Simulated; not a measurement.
Results at the PBE0-D4/def2-TZVP geometry: HOMO energy (B3LYP/def2-TZVPP) -7.00 eV; zero-point energy (PBE0-D4/def2-TZVP) 177.6 kJ/mol; HOMO–LUMO gap (B3LYP/def2-TZVPP) 4.12 eV.

Each molecule was computed in one conformer, which needn't be the lowest.

Task: Which molecule gave them?
A. `B[SiH2]C=N`
B. `C=C1CBO1`
C. `C=NB[SiH3]`
D. `OB(F)C1=CO1`

Result: A. The others give `OB(F)C1=CO1`: -6.41, 116.0, 4.79; `C=NB[SiH3]`: -7.52, 178.8, 6.22; `C=C1CBO1`: -7.05, 199.3, 6.27.

B3LYP here is the variant with VWN-RPA as its local correlation; programs differ in this.

Wall-clock times of runs on species here: PBE0-D4/def2-TZVP vibrational analysis (4 runs), 2 to 3.7 min each. They ran on 2 threads of various Arm Neoverse and Intel Xeon processors. Shared hosts; development build.
